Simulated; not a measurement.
Question: Coulomb parameter of the 5f shell of the californium ion Cf3+ in the model configuration [Rn] 5f8 6d1, as a second difference U = [E(n + 0.5) + E(n - 0.5) - 2 E(n)] / (0.5)^2 with all orbitals relaxed. "Bare": the charge of the atom changes with n. "Screened": the 6d shell takes up the change at fixed total charge, which measures U(5f,5f) + U(6d,6d) - 2 U(5f,6d). All-electron calculation, scalar-relativistic Kohn-Sham, r2SCAN, spin-unpolarised, spherical densities, finite nucleus; meta-GGA in the generalised Kohn-Sham scheme; Fermi nuclear charge, rms radius 5.84 fm (estimated from 0.836 A^(1/3) + 0.57 fm). Program: a radial shooting solver on a logarithmic mesh with Libxc functionals. Estimate both.

Answer: U(bare) = 15.686 eV, U(screened by 6d) = 2.938 eV, against the Slater integral F0(5f,5f) = 22.711 eV with frozen orbitals.

Cost: 5 timed runs behind this needed 0.22 to 0.23 s of wall time each (median 0.22 s), on one thread of Arm Neoverse N1. The hosts were shared with other jobs.
